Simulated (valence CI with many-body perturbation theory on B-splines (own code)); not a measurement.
Results of a calculation; reference values are marked as such.
**Rf LXXIV: what each term of the Hamiltonian does**

Level of theory: relativistic CI+MBPT: three valence electrons over a frozen Dirac-Fock core [Ar] 3d10, a basis of 11 s, 11 p, 9 d, 7 f, 5 g, 2 h, 1 i functions for each j, with the one-electron correlation potential Σ1, the two-electron term Σ2, the three-electron term Σ3, Breit, model QED; selected CI, second order for the rest (own B-spline code, finite nucleus).

The last digits are not significant, and no measured levels were compared; by estimate large intervals hold to a few tenths of a per cent, small ones and those within an open d or f shell to about a per cent.

Each rung adds one term. CI alone is the Dirac-Coulomb CI over the frozen core; QED comes last and gives the full result, which names the levels. Energies are above (4s^2 4p1/2) J=1/2 on the same rung, in eV.

Levels are named by their leading jj configuration (3d3/2^4 stands for four electrons in 3d with j = 3/2), which in mixed levels can hold well under half, so a name can repeat and another be missing. Letters in brackets count levels of one name in rising energy.

```csv
Level,CI alone
(4s 4p1/2^2) J=1/2,186.7
(4s^2 4p3/2) J=3/2,630.8
(4s 4p1/2 4p3/2) J=3/2 [a],793.1
(4s 4p1/2 4p3/2) J=5/2,808.3
(4s 4p1/2 4p3/2) J=3/2 [b],827.0
(4s 4p1/2 4p3/2) J=1/2,830.1
(4s^2 4d3/2) J=3/2,910.2
(4p1/2^2 4p3/2) J=3/2,1012.7
(4s^2 4d5/2) J=5/2,1028.1
(4s 4p1/2 4d3/2) J=3/2 [a],1057.4
(4s 4p1/2 4d3/2) J=5/2,1072.1
(4s 4p1/2 4d3/2) J=1/2,1093.9
(4s 4p1/2 4d3/2) J=3/2 [b],1098.5
(4s 4p1/2 4d5/2) J=5/2 [a],1192.2
(4s 4p1/2 4d5/2) J=7/2,1204.4
(4s 4p1/2 4d5/2) J=5/2 [b],1213.6
```

Problem. What do these energies become with core correlation, Breit and QED?

Solution. (4s 4p1/2^2) J=1/2 186.2 (-0.49); (4s^2 4p3/2) J=3/2 625.2 (-5.58); (4s 4p1/2 4p3/2) J=3/2 [a] 787.6 (-5.46); (4s 4p1/2 4p3/2) J=5/2 802.2 (-6.15); (4s 4p1/2 4p3/2) J=3/2 [b] 820.3 (-6.63); (4s 4p1/2 4p3/2) J=1/2 823.2 (-6.89); (4s^2 4d3/2) J=3/2 901.1 (-9.02); (4p1/2^2 4p3/2) J=3/2 1005.5 (-7.25); (4s^2 4d5/2) J=5/2 1018.0 (-10.14); (4s 4p1/2 4d3/2) J=3/2 [a] 1049.4 (-7.99); (4s 4p1/2 4d3/2) J=5/2 1063.5 (-8.60); (4s 4p1/2 4d3/2) J=1/2 1084.6 (-9.33); (4s 4p1/2 4d3/2) J=3/2 [b] 1089.0 (-9.48); (4s 4p1/2 4d5/2) J=5/2 [a] 1182.2 (-9.98); (4s 4p1/2 4d5/2) J=7/2 1193.7 (-10.65); (4s 4p1/2 4d5/2) J=5/2 [b] 1203.1 (-10.54).

Problem. How does the ionisation energy move along the ladder, and which term matters most?

Solution. CI alone 6215.5, + Σ1 6218.1, + Σ2 6218.4, + Σ3 6218.3, + Breit 6205.8, + QED 6204.8 eV. The largest step is Breit, -12.5 eV. NIST lists 6200 ± 90 eV (theoretical).

Cost: the calculation behind this took 3.2 min on one thread of Intel Xeon Platinum 8488C (Sapphire Rapids). The host was shared with other jobs.
